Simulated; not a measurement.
`O=C[SiH2][SnH2][OH]` and `CN[SiH2]C=O` differ in one atom or group.

PBE0-D4/def2-TZVP geometries, multiplicity 1. Each molecule was computed in one conformer, which needn't be the lowest.

Elements past krypton have def2 core potentials.

```json
{"property": "HOMO energy (PBE/def2-TZVPP) / eV", "`O=C[SiH2][SnH2][OH]`": "-5.99"}
{"property": "LUMO energy (PBE0/def2-TZVPP) / eV", "`O=C[SiH2][SnH2][OH]`": "-2.00"}
{"property": "size of the dipole moment (PBE/def2-TZVPP) / D", "`O=C[SiH2][SnH2][OH]`": "3.29"}
{"property": "HOMO–LUMO gap (PBE/def2-TZVPP) / eV", "`O=C[SiH2][SnH2][OH]`": "2.84"}
{"property": "LUMO energy (PBE/def2-TZVPP) / eV", "`O=C[SiH2][SnH2][OH]`": "-3.15"}
{"property": "HOMO–LUMO gap (PBE0/def2-TZVPP) / eV", "`O=C[SiH2][SnH2][OH]`": "5.39"}
```

(1) What does the change do to each property? (Estimate.)

## Answers

(1) Computed: 
```tsv
property	`CN[SiH2]C=O`	shift
HOMO energy (PBE/def2-TZVPP) / eV	-5.10	0.89
LUMO energy (PBE0/def2-TZVPP) / eV	-1.34	0.66
size of the dipole moment (PBE/def2-TZVPP) / D	1.52	-1.77
HOMO–LUMO gap (PBE/def2-TZVPP) / eV	2.60	-0.24
LUMO energy (PBE/def2-TZVPP) / eV	-2.50	0.65
HOMO–LUMO gap (PBE0/def2-TZVPP) / eV	5.16	-0.23
```

With PBE0 the HOMO rises by 0.89 eV and the LUMO rises by 0.66 eV, so the gap narrows by about 0.23 eV. PBE moves the HOMO by 0.89 eV and ωB97M-V by 0.78 eV. Dipoles are sizes alone; their direction can turn.

Positive LUMOs are unbound, so they and the gaps depend on the basis.

Wall times of runs on species here (11 to 12 atoms): PBE0-D4/def2-TZVPP single point (2 runs), 2.4 to 3.1 s each; B97M-V/def2-TZVPP single point, 9.5 s; wB97M-V/def2-TZVPP single point (2 runs), 9.5 to 12 s each; PBE0-D4/def2-TZVP relaxation (2 runs), 41 to 84 s each; PBE0-D4/def2-TZVP vibrational analysis, 2.8 min. They ran on 4 threads of Arm Neoverse V2. The hosts were shared with other jobs. The program was a development build.
